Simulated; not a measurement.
Removal energies from the hassium ion Hs9+, [Hg] 5f14 6p5, by Delta-SCF beside the eigenvalue of the level emptied. All-electron calculation, non-relativistic Kohn-Sham, PBE, spin-polarised, spherical densities, point nucleus. Program: a radial shooting solver on a logarithmic mesh with Libxc functionals. Open shells are filled with parallel spins first.

| removed from | final configuration | Delta-SCF (eV) | -eigenvalue (eV) |
|---|---|---|---|
| 6p | [Hg] 5f14 6p4 | 164.13 | 155.84 |
| 6s | [Xe] 4f14 5d10 5f14 6s1 6p5 | 189.24 | 180.46 |
| 5f | [Hg] 5f13 6p5 | 196.05 | 183.47 |
| 5d | [Xe] 4f14 5d9 5f14 6s2 6p5 | 362.70 | 348.89 |

Run times: 5 timed runs behind this took 0.2 to 0.24 s of wall time each (median 0.21 s), on one thread (processor not recorded).
